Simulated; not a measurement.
Rn3+, 83 electrons, occupied as [Hg] 6p3 (the NIST ground configuration). Calculated with a radial shooting solver on a logarithmic mesh with Libxc functionals: scalar-relativistic Kohn-Sham, LDA (Slater exchange, Perdew-Wang correlation), spin-polarised, spherical densities, finite nucleus; open shells are filled with parallel spins first (spin-orbit coupling, left out, can overturn this in heavy ions); Fermi nuclear charge, rms radius 5.6915 fm.

Unscreened Slater integrals over Kohn-Sham orbitals (hartree). They are taken over the spin-up orbitals. Empty in this configuration: 6d.

integral      value
F0(6p,6p)   0.41820
F2(6p,6p)   0.23083
F0(6p,6s)   0.45379
G1(6p,6s)   0.28732
F0(6p,5d)   0.50743
F2(6p,5d)   0.17093
G1(6p,5d)  0.058947
G3(6p,5d)  0.053519
F0(6p,5p)   0.52098
F2(6p,5p)   0.13962
G0(6p,5p)  0.024508
G2(6p,5p)  0.033548
F0(6p,6d)   0.34001
F2(6p,6d)   0.16616
G1(6p,6d)   0.17607
G3(6p,6d)   0.11262
F0(6s,6s)   0.50601
F0(6s,5d)   0.59440
G2(6s,5d)   0.11527
F0(6s,5p)   0.61572
G1(6s,5p)  0.051838
F0(6s,6d)   0.35472
G2(6s,6d)  0.086498
F0(5d,5d)   0.83922
F2(5d,5d)   0.44294
F4(5d,5d)   0.29888
F0(5d,5p)   0.91896
F2(5d,5p)   0.47341
G1(5d,5p)   0.58433
G3(5d,5p)   0.36612
F0(5d,6d)   0.37834
F2(5d,6d)  0.088264
F4(5d,6d)  0.038932
G0(5d,6d)  0.018341
G2(5d,6d)  0.023765
G4(5d,6d)  0.020015
F0(5p,5p)    1.0323
F2(5p,5p)   0.55699
F0(5p,6d)   0.38557
F2(5p,6d)  0.072710
G1(5p,6d)  0.031791
G3(5p,6d)  0.023511
F0(6d,6d)   0.29928
F2(6d,6d)   0.16390
F4(6d,6d)   0.11158

Derived for the open shells (J is the average intra-shell exchange parameter used in DFT+U). 6p: J = F2/5 = 0.04617 hartree.

Run time: the calculation behind this took 0.32 s of wall time on one thread of Arm Neoverse V2. The host was shared, so the time is rough.
